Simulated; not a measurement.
The numbers below are computed, except where a source is named.
All-electron atom: Fr+ in [Rn]. Code: a radial shooting solver on a logarithmic mesh with Libxc functionals. Model: scalar-relativistic Kohn-Sham, LDA (Slater exchange, VWN5 correlation), spin-unpolarised, spherical densities, finite nucleus; Fermi nuclear charge, rms radius 5.6951 fm.

Local quantities along the radius. ELF = 1/(1 + alpha^2) is the electron localisation function; alpha = (tau - tau_W)/tau_unif compares the Pauli kinetic energy density with that of the uniform gas; r v_xc is r times the local exchange-correlation potential (hartree bohr). tau is taken from the large components.

r (bohr),ELF,alpha,r v_xc
0.0007957,1.000,0.02034,-0.09003
0.001096,0.999,0.02259,-0.1162
0.001521,0.999,0.02621,-0.1497
0.002095,0.999,0.03193,-0.1900
0.002885,0.998,0.04157,-0.2380
0.003973,0.997,0.05905,-0.2929
0.005515,0.991,0.09506,-0.3537
0.007595,0.971,0.1740,-0.4121
0.01046,0.880,0.3684,-0.4627
0.0144,0.594,0.8262,-0.5033
0.01984,0.344,1.382,-0.5518
0.02754,0.450,1.105,-0.6483
0.03792,0.704,0.6479,-0.7787
0.05222,0.697,0.6590,-0.8748
0.07191,0.397,1.231,-0.9176
0.09983,0.475,1.052,-1.043
0.1375,0.709,0.6399,-1.199
0.1893,0.407,1.206,-1.186
0.2607,0.442,1.124,-1.288
0.3591,0.717,0.6277,-1.466
0.4984,0.419,1.179,-1.331
0.6864,0.455,1.094,-1.272
0.9453,0.643,0.7456,-1.284
1.302,0.373,1.297,-1.141
1.807,0.569,0.8712,-1.078
2.489,0.754,0.5710,-0.9842
3.427,0.508,0.9849,-0.7386
4.72,0.074,3.541,-0.4255
6.5,0.001,28.42,-0.1703

On this mesh the ELF has minima near r = 0.020, 0.084, 0.22, 0.58, 1.3 bohr, which separate the shells, and maxima near 0.044 (0.74), 0.14 (0.71), 0.36 (0.72), 0.95 (0.64), 2.5 (0.75).

The run behind this needed 13 s on one thread (processor not recorded).
